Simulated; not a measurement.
Gas-phase electronic energies from the program, PBE0-D4/def2-TZVP geometries. CCSD(T)/CBS is the MP2 limit (def2-TZVPP, def2-QZVPP) plus CCSD(T) − MP2 in def2-TZVPP, frozen cores. This one scheme is used for every species. DFT in def2-TZVPP. B3LYP here is the variant with VWN-RPA as its local correlation; programs differ in this. One conformer a species, not always the lowest.

Reaction (formal exchange of groups at a B–O bond): `CCBO` + `OB[SiH3]` → `CCBB[SiH3]` + `OO`

```
             level  ΔE (eV)  difference from CCSD(T)/CBS
            PBE-D4     6.01                        -0.40
         r2SCAN-D4     6.23                        -0.18
           PBE0-D4     6.20                        -0.21
          B3LYP-D4     6.25                        -0.16
           ωB97X-V     6.25                        -0.16
           ωB97M-V     6.36                        -0.05
            B2PLYP     6.44                         0.03
               PBE     6.04                        -0.37
            r2SCAN     6.24                        -0.17
              PBE0     6.23                        -0.18
             B3LYP     6.30                        -0.11
     HF/def2-TZVPP     6.66                         0.25
    MP2/def2-TZVPP     6.65                         0.24
SCS-MP2/def2-TZVPP     6.54                         0.13
   CCSD/def2-TZVPP     6.43                         0.02
CCSD(T)/def2-TZVPP     6.40                        -0.01
     HF/def2-QZVPP     6.68                         0.27
    MP2/def2-QZVPP     6.67                         0.26
SCS-MP2/def2-QZVPP     6.56                         0.15
      HF/CBS(def2)     6.68                         0.27
     MP2/CBS(def2)     6.67                         0.26
    CCSD/CBS(def2)     6.45                         0.04
       CCSD(T)/CBS     6.41                            0
```

Largest T1 diagnostic among the species: 0.014.

The D4 term adds −0.04 eV with B3LYP and −0.03 eV with PBE0; it sums over pairs of atoms, weighted by their polarisabilities, and B3LYP, whose exchange is more repulsive, gets the larger term. From PBE to PBE0 (25 % exact exchange), in def2-TZVPP and without D4, ΔE moves by +0.19 eV.

CCSD(T)/CBS has its own doubt, a few kJ/mol and more with outer-core shells, so smaller differences from it don't rank the levels.

Wall-clock times of runs on species here (4 to 15 atoms): PBE-D4/def2-TZVPP single point (4 runs), 0.55 to 6.5 s each on 2 to 4 threads; B3LYP-D4/def2-TZVPP single point (4 runs), 0.65 to 9.5 s each on 2 to 4 threads; B97M-V/def2-TZVPP single point (3 runs), 1.6 to 15 s each on 2 threads; wB97M-V/def2-TZVPP single point (4 runs), 1.8 to 19 s each on 2 to 4 threads; PBE0-D4/def2-TZVP relaxation (4 runs), 7.5 to 51 s each on 2 to 4 threads; CCSD(T)/def2-TZVPP single point (4 runs), 1.1 s to 12 min each on 2 to 4 threads. They ran on Arm Neoverse V1 or Arm Neoverse V2 (where recorded). Some hosts were shared with other jobs. The program was a development build.
